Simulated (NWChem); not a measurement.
```tsv
	SMILES	formula	geometry optimised at
A	[F][Cd][GeH3]	CdGeH3F	PBE0/def2-SVP
B	F[Se][GeH3]	GeH3SeF	PBE0/def2-SVP
C	[Te](S)C	CH4STe	PBE0/def2-SVP
D	[F][Zn][GeH3]	ZnGeH3F	PBE0/def2-SVP
```

Q: Rank by vertical ionisation energy (ΔSCF), lowest first, as NWChem gives it at B3LYP/def2-SVP; def2 core potentials past Kr. Flexible species stand in one conformer each, which need not be the lowest.

A: C (8.32 eV), B (9.18 eV), A (10.30 eV), D (10.52 eV)
